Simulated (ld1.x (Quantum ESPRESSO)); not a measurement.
# Plane-wave convergence, TM potential for Co (Z = 27)

| Property | Result |
| --- | --- |
| Element | cobalt |
| Generator | ld1.x (Quantum ESPRESSO) 7.5 |
| Type | norm-conserving Troullier–Martins (Kleinman–Bylander form) |
| Functional | PW91 |
| Relativity | scalar-relativistic |
| Frozen core | [Ar] |
| Valence charge | 9 |
| Reference configuration | 3d7 4s1 4p0 (charge +1) |
| Partial waves | 4p (bound, empty): rc 2.70 bohr; 3d (bound): rc 1.60 bohr; 4s (bound): rc 1.70 bohr |
| Local potential | the s channel |
| Core correction | a·sin(br)/r model core inside 1.40 bohr |

The pseudo-atom Hamiltonian at the reference potential is diagonalised in spherical Bessel functions j_l(qr) that vanish at 20 bohr, with q² up to the cutoff. All-electron valence levels (Ry): 4p -0.5531, 3d -1.2535, 4s -0.9428.

**Question.** How do the lowest levels (Ry) of each channel move with the cutoff, and are there ghosts?

**Answer.**

```tsv
cutoff (Ry)	p #1	p #2	d #1	s #1	f #1	f #2	Σ f·Δε (mRy)
8	-0.5516	-0.1540	-0.2109	-0.9253	-0.0484	0.0445	7316.1
21	-0.5530	-0.1548	-0.2136	-0.9385	-0.0484	0.0445	7283.7
45	-0.5531	-0.1548	-0.5547	-0.9420	-0.0484	0.0445	4892.9
70	-0.5531	-0.1548	-1.1988	-0.9426	-0.0484	0.0445	383.4
120	-0.5531	-0.1548	-1.2532	-0.9427	-0.0484	0.0445	2.5
230	-0.5531	-0.1548	-1.2535	-0.9428	-0.0484	0.0445	0.0
400	-0.5531	-0.1548	-1.2535	-0.9428	-0.0484	0.0445	0.0
```

Result: no extra level below or beside the all-electron valence levels (p, d, s, f tested); 10 mRy is reached at 100 Ry and 1 mRy at 180 Ry.

Its largest configuration-test error is -1790 meV.

Timing: the calculation behind this needed 2.7 s of wall time on one thread (processor not recorded).
